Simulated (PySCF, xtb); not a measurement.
Ga2(mu-Cl)2(F)4 (Cl2F4Ga2), SMILES [F][Ga]([F])[Cl].[F][Ga]([F])[Cl] (of the two monomers; the molecule is their bridged dimer), neutral, multiplicity 1.

GFN2-xTB (xtb) at its own geometry gives an orbital gap of 6.07 eV and a dipole moment of 0.00 D.

Geometry optimised at PBE0-D3(BJ)/def2-SVP. The isomer is the one that the SMILES or the coordinates give; other isomers of the formula were not compared.

**Question.** What does r2SCAN/def2-TZVP (PySCF) give? (Estimate from the structure and the level; the computed values follow.)

**Answer.** gap 6.96 eV (levels -9.83 and -2.88 eV), dipole 0.00 D.
